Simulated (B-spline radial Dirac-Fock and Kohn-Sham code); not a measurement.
**Photoemission from Bk at 1270 eV, detector at θ = 45°, φ = 0°**

System: neutral berkelium, 1s2 2s2 2p6 3s2 3p6 3d10 4s2 4p6 4d10 4f14 5s2 5p6 5d10 5f9 6s2 6p6 7s2. The computed values come from an atomic code on a B-spline grid: Dirac-Hartree-Slater photoionisation with a Latter tail; cross sections with all multipoles, angular parameters from the dipole term and its interference with E2. Thresholds are tabulated edges, those marked * orbital energies of the model. For linearly polarised light dσ/dΩ = σ/(4π) [1 + β P₂(cos θ) + (δ + γ cos²θ) sin θ cos φ], with θ from the polarisation vector and φ the angle between the beam and the projection of the electron momentum on the plane normal to the polarisation. The dipole factor is 1 + βP₂ and the non-dipole term is the rest of the bracket. Open shells are filled statistically over j.

Input of the calculation (task.json; shells as n, l, electrons):

```json
{"items": [{
  "Z": 97,
  "q": 0,
  "cfg": [[1, 0, 2], [2, 0, 2], [2, 1, 6], [3, 0, 2], [3, 1, 6], [3, 2, 10], [4, 0, 2], [4, 1, 6], [4, 2, 10], [4, 3, 14], [5, 0, 2], [5, 1, 6], [5, 2, 10], [5, 3, 9], [6, 0, 2], [6, 1, 6], [7, 0, 2]],
  "A": 247,
  "rrms": 5.8153,
  "do": "xps",
  "hv": [62.6, 75.5, 79.9, 150, 163.0, 181.0, 300, 379.0, 400, 500.0, 567.0, 637.0, 701.0, 766.0, 800, 901.0, 1060.0, 1270.0, 1500.0, 1620.0, 2000, 2540.0, 2700.0, 2940.0, 2984.4, 4000, 7460.0, 9040.0, 9050.0, 15000],
  "edges": {"K": 131556.0, "L1": 25256.0, "L2": 24371.0, "L3": 19435.0, "M1": 6545.0, "M2": 6138.0, "M3": 4976.0, "M4": 4353.0, "M5": 4127.0, "N1": 1748.0, "N2": 1558.0, "N3": 1249.0, "N4": 955.0, "N5": 898.0, "N6": 511.0, "N7": 495.0, "O1": 399.0, "O2": 326.0, "O3": 237.0, "O4": 130.0, "O5": 117.0}
}]}
```

Launch: `python xray2_run.py task.json out`

```
subshell  threshold (eV)  σ (kb)      β      γ       δ  dipole factor  non-dipole term  dσ/dΩ (kb/sr)
   4p3/2          1249.0     141  -0.65  -0.23   0.100          0.838           -0.012           9.25
   4d3/2           955.0     188  -0.06  -0.01   0.213          0.985           +0.149           17.0
   4d5/2           898.0     304   0.38   0.17   0.155          1.095           +0.170           30.6
   4f5/2           511.0     570   0.73  -0.05   0.026          1.182           +0.001           53.7
   4f7/2           495.0     732   0.77  -0.05   0.029          1.192           +0.002           69.6
      5s           399.0    13.6   1.39   0.71   0.004          1.346           +0.253           1.73
   5p1/2           326.0    10.8   0.98   0.67   0.014          1.245           +0.248           1.28
   5p3/2           237.0    45.1   1.06   0.36   0.016          1.266           +0.140           5.04
   5d3/2           130.0    48.2   0.82   0.18   0.009          1.206           +0.070           4.89
   5d5/2           117.0    72.7   1.16   0.14   0.005          1.290           +0.055           7.78
   5f5/2           9.29*    31.6   1.00   0.00   0.029          1.251           +0.022           3.20
   5f7/2           7.65*    39.4   1.03   0.00   0.032          1.256           +0.024           4.01
      6s          58.40*    3.10   1.46   0.65   0.002          1.366           +0.232          0.394
   6p1/2          37.02*    2.13   1.17   0.67  -0.006          1.293           +0.232          0.258
   6p3/2          24.13*    7.10   1.17   0.35   0.005          1.292           +0.126          0.801
      7s           5.42*   0.251   1.47   0.64   0.002          1.368           +0.229         0.0319
```
